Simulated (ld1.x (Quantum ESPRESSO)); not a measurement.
# How hard is this silicon TM potential?

```json
{
  "Element": "silicon",
  "Generator": "ld1.x (Quantum ESPRESSO) 7.5",
  "Type": "norm-conserving Troullier–Martins (Kleinman–Bylander form)",
  "Functional": "BLYP",
  "Relativity": "non-relativistic",
  "Frozen core": "[Ne]",
  "Valence charge": "4",
  "Reference configuration": "3s2 3p0 (charge +2)",
  "Partial waves": "3s (bound): rc 1.80 bohr; 3p (bound, empty): rc 0.60 bohr",
  "Local potential": "all-electron potential smoothed inside 1.40 bohr (lloc = -2)",
  "Core correction": "a·sin(br)/r model core, default radius (core density twice the valence density)"
}
```

The pseudo-atom Hamiltonian at the reference potential is diagonalised in spherical Bessel functions j_l(qr) that vanish at 20 bohr, with q² up to the cutoff. All-electron valence levels (Ry): 3s -2.0888, 3p -1.5040.

Task: How do the lowest levels (Ry) of each channel move with the cutoff, and are there ghosts?

Result:

```csv
cutoff (Ry),s #1,p #1,p #2,p #3,d #1,d #2,f #1,f #2,Σ f·Δε (mRy)
8,-2.0476,-2.0476,-0.6859,-0.3215,-0.7335,-0.3312,-0.3006,-0.1667,82.4
10,-2.0676,-2.1247,-0.7080,-0.3291,-0.7400,-0.3339,-0.3008,-0.1668,42.6
12,-2.0791,-2.1819,-0.7249,-0.3352,-0.7438,-0.3355,-0.3008,-0.1668,19.6
15,-2.0840,-2.2424,-0.7431,-0.3417,-0.7458,-0.3363,-0.3009,-0.1669,9.7
18,-2.0854,-2.2721,-0.7522,-0.3450,-0.7472,-0.3369,-0.3009,-0.1669,6.9
21,-2.0854,-2.2969,-0.7599,-0.3477,-0.7476,-0.3371,-0.3009,-0.1669,6.8
30,-2.0870,-2.3621,-0.7805,-0.3552,-0.7479,-0.3372,-0.3009,-0.1669,3.7
35,-2.0881,-2.3978,-0.7917,-0.3591,-0.7479,-0.3372,-0.3009,-0.1669,1.5
40,-2.0886,-2.4251,-0.8003,-0.3622,-0.7479,-0.3372,-0.3009,-0.1669,0.5
45,-2.0887,-2.4742,-0.8157,-0.3677,-0.7479,-0.3372,-0.3009,-0.1669,0.3
50,-2.0887,-2.5138,-0.8280,-0.3720,-0.7479,-0.3372,-0.3009,-0.1669,0.3
400,-2.0888,-6.6369,-1.5018,-0.5628,-0.7479,-0.3372,-0.3009,-0.1669,0.0
```

Result: ghost state, extra bound levels that the all-electron valence spectrum of the same l lacks: p at -90.3 eV (a true bound ghost makes a file unfit for plane-wave use); 10 mRy is reached at 15 Ry and 1 mRy at 40 Ry.

The cutoffs count occupied waves only; the empty 3p level needs over 300 Ry at the loose tolerance. 6 of 7 tests not solved or not reliable.

The calculation behind this took 0.94 s (wall time) on one thread (processor not recorded).
